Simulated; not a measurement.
Species: Bh+. Configuration: [Rn] 5f14 6d4 7d2 (not the ground configuration). Method: scalar-relativistic Kohn-Sham, B86b exchange with PBE correlation, spin-polarised, spherical densities, finite nucleus; open shells are filled with parallel spins first (spin-orbit coupling, left out, can overturn this in heavy ions); Fermi nuclear charge, rms radius 5.97 fm (estimated from 0.836 A^(1/3) + 0.57 fm); computed with a radial shooting solver on a logarithmic mesh with Libxc functionals.

X-ray form factor f0, the Fourier transform of the density (f0(0) = 106):

sin(theta)/lambda (1/angstrom),f0 (electrons)
0.05,104.070
0.1,100.356
0.15,96.359
0.2,91.844
0.25,86.962
0.3,82.089
0.4,73.128
0.5,65.509
0.6,59.144
0.8,49.321
1,42.222
1.25,35.752
1.5,30.772
2,22.929

Timing: the calculation behind this took 0.42 s (wall time) on one thread (processor not recorded).
